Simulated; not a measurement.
Results of a calculation; reference values are marked as such.
Task: The mean radii <r> (bohr) of the occupied orbitals of an atom or ion are listed with their occupations. Code: a radial shooting solver on a logarithmic mesh with Libxc functionals. Model: Dirac Kohn-Sham, PBE, spin-unpolarised, spherical densities, finite nucleus; Fermi nuclear charge, rms radius of each element as measured or else 0.836 A^(1/3) + 0.57 fm.

| orbital | occ. | <r> |
|---|---|---|
| 1s1/2 | 2 | 0.01125 |
| 2s1/2 | 2 | 0.04626 |
| 2p1/2 | 2 | 0.03663 |
| 2p3/2 | 4 | 0.04864 |
| 3s1/2 | 2 | 0.1214 |
| 3p1/2 | 2 | 0.1130 |
| 3p3/2 | 4 | 0.1344 |
| 3d3/2 | 4 | 0.1151 |
| 3d5/2 | 6 | 0.1211 |
| 4s1/2 | 2 | 0.2609 |
| 4p1/2 | 2 | 0.2571 |
| 4p3/2 | 4 | 0.2970 |
| 4d3/2 | 4 | 0.2895 |
| 4d5/2 | 6 | 0.3006 |
| 4f5/2 | 6 | 0.2809 |
| 4f7/2 | 8 | 0.2861 |
| 5s1/2 | 2 | 0.5178 |
| 5p1/2 | 2 | 0.5285 |
| 5p3/2 | 4 | 0.6013 |
| 5d3/2 | 4 | 0.6346 |
| 5d5/2 | 6 | 0.6554 |
| 6s1/2 | 2 | 0.9686 |
| 5f5/2 | 0.428571 | 0.7295 |
| 5f7/2 | 0.571429 | 0.7395 |
| 6p1/2 | 2 | 1.010 |
| 6p3/2 | 4 | 1.127 |

Name the element and its charge. Open shells, if any, are shared by 2j + 1.

Result: Z = 104, rutherfordium, charge +17: Rf17+ in [Rn] 5f1. The 1s radius gives Z: for a bare nucleus <r> = (2 gamma + 1)/(2Z) with gamma = sqrt(1 - (Z/c)^2), 0.01107 bohr for Z = 104, and screening makes it slightly larger (0.01125 here). The occupations add up to 87, and the charge is Z minus that.

The run behind this took 0.27 s on one thread (processor not recorded).
